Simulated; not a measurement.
`[CH3][Al]([CH3])[F]` + NH₃ → `[CH3][Al-]([CH3])([NH3+])[F]`  (adduct formation)

Calculated with an electronic-structure code (gas phase, PBE0-D4/def2-TZVP geometries, no zero-point term in ΔE). CBS: MP2 limit from def2 TZ/QZ plus the TZ coupled-cluster correction, frozen cores. This one scheme is used for every species. Each species was taken in one conformer, which may not be the lowest.

| species | CCSD(T)/CBS(def2) energy (Eh) |
| --- | --- |
| `[CH3][Al]([CH3])[F]` | -421.62460 |
| NH₃ | -56.50880 |
| `[CH3][Al-]([CH3])([NH3+])[F]` | -478.17859 |

(1) Work out ΔE.

Largest T1 diagnostic among the species: 0.011.

## Answers

(1) ΔE = (-478.17859) − (-421.62460) − (-56.50880) = -0.04519 Eh = -28.4 kcal/mol.

From PBE to PBE0 (25 % exact exchange), in def2-TZVPP and without D4, ΔE moves by −1.8 kcal/mol. Leaving LDA and LC-ωPBE aside and taking each functional with its dispersion term where it has one, the values, not all of them listed here, spread over 4.4 kcal/mol, from r2SCAN0-D4 to BLYP-D4. LDA lies −7.1 kcal/mol from PBE without D4.

Wall times of runs on species here (4 to 14 atoms): LC-wPBE/def2-TZVPP single point, 0.75 s on 2 threads; PBE0-D4/def2-TZVP vibrational analysis (3 runs), 7.5 s to 3.4 min each on 2 to 4 threads. They ran on AMD EPYC 7R13 or Arm Neoverse V1 (where recorded). Some hosts were shared, and the program was a development build.
